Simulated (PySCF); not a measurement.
**Electric field gradients of [OsCp(CO)2(H2S)]+, [C7H7O2OsS]+**

Geometry:
| atom | x (Å) | y (Å) | z (Å) |
| --- | --- | --- | --- |
| Os1 | 0.055 | 0.094 | -0.438 |
| C2 | 0.356 | -0.976 | 1.546 |
| C3 | -1.029 | -0.585 | 1.441 |
| C4 | -1.078 | 0.829 | 1.376 |
| C5 | 0.267 | 1.332 | 1.396 |
| C6 | 1.141 | 0.203 | 1.543 |
| H7 | 0.730 | -1.994 | 1.652 |
| H8 | -1.889 | -1.255 | 1.455 |
| H9 | -1.981 | 1.435 | 1.302 |
| H10 | 0.562 | 2.381 | 1.404 |
| H11 | 2.228 | 0.248 | 1.619 |
| C12 | 1.624 | 0.438 | -1.463 |
| O13 | 2.590 | 0.652 | -2.027 |
| C14 | -0.968 | 1.160 | -1.640 |
| O15 | -1.609 | 1.827 | -2.305 |
| S16 | -0.416 | -1.947 | -1.642 |
| H17 | -1.259 | -1.643 | -2.659 |
| H18 | 0.622 | -2.180 | -2.483 |

Total charge +1.

Level of theory for the field gradients with picture change: PBE0/pcSseg-1 (x2c-TZVPall-2c with s functions decontracted on Os), spin–orbit X2C-1e with SNSO screening, gas phase, finite nuclei, PBE0-D3(BJ)/def2-SVP geometry (PySCF 2.14 with density-fitted X2C routines).

Quadrupole moments (barn): 33S -0.0678, 17O -0.02558.

Q: Give Vzz, the asymmetry η and eQq/h.

A: 
```
nucleus    atoms  Vzz (au)     η  eQq/h (MHz)
    33S      S16    -1.895  0.55         30.2
    17O  O13/O15    -0.202  0.71         1.21
```

Q: What do the heavy atoms' gradients become without picture change?

A: 
| atoms | with picture change | without |
| --- | --- | --- |
| Os1 | 3.154 | 3.134 |

Vzz in au. Without picture change the untransformed operator acts on decoupled orbitals, whose amplitude near the nucleus is too large, though p and d parts of opposite sign can make the total fall.

Cost: the PySCF run behind this (18 atoms in its input) took 21 min (wall time) on one thread of Arm Neoverse V1, with a peak memory of 2.8 GiB. The host was shared with other jobs, which can slow a run.
